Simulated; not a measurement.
The numbers below are computed, except where a source is named.
Q: Successive ionisation energies (eV) of one element, from differences of total energies of ions in their ground configurations, starting at charge 0: 5.691, 12.573, 18.250, 31.488, 45.670, 76.173, 88.620, 101.18, 117.76, 131.33, 144.90, 190.72, 208.18, 295.84, 320.79, 346.10, 371.72, 397.60, 431.23, 458.56, 486.20, 514.10. Code: a radial shooting solver on a logarithmic mesh with Libxc functionals. Model: scalar-relativistic Kohn-Sham, PBEsol, spin-polarised, spherical densities, finite nucleus; open shells are filled with parallel spins first (spin-orbit coupling, left out, can overturn this in heavy ions); Fermi nuclear charge, rms radius 5.6995 fm. Which element is it?

A: Protactinium (Z = 91). The first species listed is Pa in [Rn] 5f2 6d1 7s2, the last Pa21+ in [Xe] 4f14 5d2.

Time and hardware: 23 timed runs behind this took 0.25 to 0.33 s of wall time each (median 0.27 s), on one thread (processor not recorded).
